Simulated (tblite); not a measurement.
Parent: `[NH2:1][CH2:2][CH2:3][SiH2:4][SiH2:5][F:6]` with H–N1–C2–C3 174° and -66°, N1–C2–C3–Si4 -57°, C2–C3–Si4–Si5 34°, C3–Si4–Si5–F6 174°, C2H10FNSi2.

Structures optimised with GFN2-xTB, isolated species. One conformer each, not checked by frequencies here.

```
coordinate of the parent    value
                   N1–C2  1.458 Å
                   C2–C3  1.521 Å
                  C3–Si4  1.911 Å
                 Si4–Si5  2.301 Å
                  Si5–F6  1.634 Å
                N1–C2–C3   109.0°
               C2–C3–Si4   110.3°
              C3–Si4–Si5   107.4°
              Si4–Si5–F6   103.9°
```

**Question.** How does the shared frame change in `[NH2:1][CH2:2][CH2:3][SiH2:4][CH2:5][F:6]` with H–N1–C2–C3 169° and -71°, N1–C2–C3–Si4 -41°, C2–C3–Si4–C5 88°, C3–Si4–C5–F6 162°, C3H10FNSi? Atoms pair as N1 = N1, C2 = C2, C3 = C3, Si4 = Si4 (parent first).

**Answer.** 
| parent | relative | value in the relative | change |
| --- | --- | --- | --- |
| N1–C2 | N1–C2 | 1.456 Å | -0.002 |
| C2–C3 | C2–C3 | 1.520 Å | -0.001 |
| C3–Si4 | C3–Si4 | 1.908 Å | -0.003 |
| N1–C2–C3 | N1–C2–C3 | 107.0° | -2.0 |
| C2–C3–Si4 | C2–C3–Si4 | 107.7° | -2.6 |

No shared bond changes by more than 0.004 Å. Bonds of the relative outside the shared frame: Si4–C5 1.920, C5–F6 1.383 Å. Point group C1 → C1.

**Question.** How does the shared frame change in `[NH2:1][CH2:2][CH2:3][SiH2:4][Si@@H:5]([F:6])[CH2:7][SiH3:8]` with H–N1–C2–C3 67° and -174°, N1–C2–C3–Si4 42°, C2–C3–Si4–Si5 164°, C3–Si4–Si5–F6 160°, Si4–Si5–C7–Si8 -174°, C3H14FNSi3? Atoms pair as N1 = N1, C2 = C2, C3 = C3, Si4 = Si4, Si5 = Si5, F6 = F6 (parent first).

**Answer.** 
| parent | relative | value in the relative | change |
| --- | --- | --- | --- |
| N1–C2 | N1–C2 | 1.453 Å | -0.005 |
| C2–C3 | C2–C3 | 1.519 Å | -0.002 |
| C3–Si4 | C3–Si4 | 1.908 Å | -0.003 |
| Si4–Si5 | Si4–Si5 | 2.313 Å | +0.012 |
| Si5–F6 | Si5–F6 | 1.626 Å | -0.008 |
| N1–C2–C3 | N1–C2–C3 | 107.9° | -1.1 |
| C2–C3–Si4 | C2–C3–Si4 | 108.3° | -2.0 |
| C3–Si4–Si5 | C3–Si4–Si5 | 108.1° | +0.7 |
| Si4–Si5–F6 | Si4–Si5–F6 | 106.1° | +2.2 |

Of the parent's bonds, Si4–Si5 changes most (+0.012 Å). Bonds of the relative outside the shared frame: Si5–C7 1.903, C7–Si8 1.902 Å. Point group C1 → C1.

All values are computed, not measured.

Cost: 3 timed runs behind this (GFN2-xTB geometry optimisation; inputs of 16 to 22 atoms) took 0.98 to 1.7 s of wall time each, on one thread of Arm Neoverse V1. The hosts were shared with other jobs, which can slow a run.
